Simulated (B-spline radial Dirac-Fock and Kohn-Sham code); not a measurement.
Magnetic form factor of the 3d shell of Sg⁸¹⁺

System: seaborgium as Sg⁸¹⁺ in the configuration [Ar] 3d7 (predicted ground configuration).

Input of the calculation (task.json; shells as n, l, electrons):

```json
{"items": [{
  "Z": 106,
  "q": 81,
  "cfg": [[1, 0, 2], [2, 0, 2], [2, 1, 6], [3, 0, 2], [3, 1, 6], [3, 2, 7]],
  "A": 269,
  "rrms": 5.9666,
  "do": ["scatter"],
  "s": [0.0, 0.05, 0.1, 0.15, 0.2, 0.25, 0.3, 0.35, 0.4, 0.45, 0.5, 0.6, 0.7, 0.8, 0.9, 1.0, 1.1, 1.2, 1.4, 1.6, 1.8, 2.0, 2.5, 3.0, 3.5, 4.0, 5.0, 6.0],
  "pz": [0, 0.1, 0.2, 0.3, 0.4, 0.5, 0.6, 0.8, 1.0, 1.2, 1.4, 1.6, 1.8, 2.0, 2.5, 3.0, 4.0, 5.0, 7.0, 10.0, 15.0, 20.0, 30.0, 40.0, 60.0, 100.0],
  "hv_scatter": [1000, 2000, 5000, 10000, 17479.3, 20000, 100000, 500000]
}]}
```

Run with: `python xray_run.py task.json out`

The computed values come from a radial finite-basis atomic code: Dirac-Fock densities. ⟨j_K⟩ is the integral of the 3d radial density with the spherical Bessel function j_K(4πsr), s = sin θ/λ.

```
s (Å⁻¹)    ⟨j0⟩    ⟨j2⟩    ⟨j4⟩
      0  1.0000  0.0000  0.0000
   0.05  0.9997  0.0001  0.0000
    0.1  0.9990  0.0004  0.0000
   0.15  0.9977  0.0009  0.0000
    0.2  0.9959  0.0017  0.0000
   0.25  0.9935  0.0026  0.0000
    0.3  0.9907  0.0037  0.0000
   0.35  0.9874  0.0050  0.0000
    0.4  0.9835  0.0066  0.0000
   0.45  0.9792  0.0083  0.0000
    0.5  0.9744  0.0102  0.0000
    0.6  0.9634  0.0145  0.0001
    0.7  0.9505  0.0196  0.0002
    0.8  0.9358  0.0253  0.0003
    0.9  0.9195  0.0316  0.0004
      1  0.9015  0.0385  0.0006
    1.1  0.8821  0.0459  0.0009
    1.2  0.8613  0.0537  0.0013
    1.4  0.8162  0.0703  0.0023
    1.6  0.7669  0.0880  0.0038
```

Radial moments of the shell: ⟨r²⟩ = 0.01407, ⟨r⁴⟩ = 0.0003329, ⟨r⁶⟩ = 1.189e-05 in powers of bohr.
